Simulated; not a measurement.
Reaction (formal exchange of groups at a C–B bond): `CCB(Cl)Br` + `C=[N][AlH2]` → `C=[N][AlH][CH2]C` + `ClBBr`

Calculated with an electronic-structure code (gas phase, PBE0-D4/def2-TZVP geometries, no zero-point term in ΔE). CCSD(T)/CBS is the MP2 limit (def2-TZVPP, def2-QZVPP) plus CCSD(T) − MP2 in def2-TZVPP, frozen cores. DFT in def2-TZVPP. For Br outer-core shells are correlated without core-valence functions, which leaves a few kJ/mol of doubt a bond. Scalar relativity is left out up to krypton. Each species was taken in one conformer, which may not be the lowest.

```json
{"level": "revPBE-D4", "ΔE (eV)": "0.26"}
{"level": "BLYP-D4", "ΔE (eV)": "0.22"}
{"level": "RPA@PBE/def2-TZVPP", "ΔE (eV)": "0.23"}
{"level": "MP2/def2-SVP", "ΔE (eV)": "0.32"}
```

Problem. What does CCSD(T)/CBS give? (An estimate is asked.)

Solution. The calculation gave: +0.25 eV. The listed levels differ from it by 0.01, -0.03, -0.02, 0.07 eV.

Largest T1 diagnostic among the species: 0.015.

At CCSD(T), def2-SVP lies +0.06 eV from the extrapolated value and def2-TZVPP +0.00 eV. The D4 term adds +0.05 eV with B3LYP and +0.03 eV with PBE0; it sums over pairs of atoms, weighted by their polarisabilities, and B3LYP, whose exchange is more repulsive, gets the larger term. From BLYP to BHLYP (50 % exact exchange), in def2-TZVPP and without D4, ΔE moves by +0.07 eV.

B3LYP here is the variant with VWN-RPA as its local correlation; programs differ in this.

CCSD(T)/CBS has its own doubt, a few kJ/mol and more with outer-core shells, so smaller differences from it don't rank the levels.

Wall times of runs on species here (4 to 13 atoms): BLYP-D4/def2-TZVPP single point (4 runs), 1 to 2.4 s each; PBE0-D4/def2-TZVPP single point (4 runs), 1.5 to 4 s each; MP2/def2-QZVPP single point (4 runs), 6.5 to 32 s each; PBE0-D4/def2-TZVP vibrational analysis (4 runs), 21 s to 3.2 min each. They ran on 2 to 4 threads of Arm Neoverse V1 (where recorded). Some hosts were shared, so the times are rough. The program was a development build.
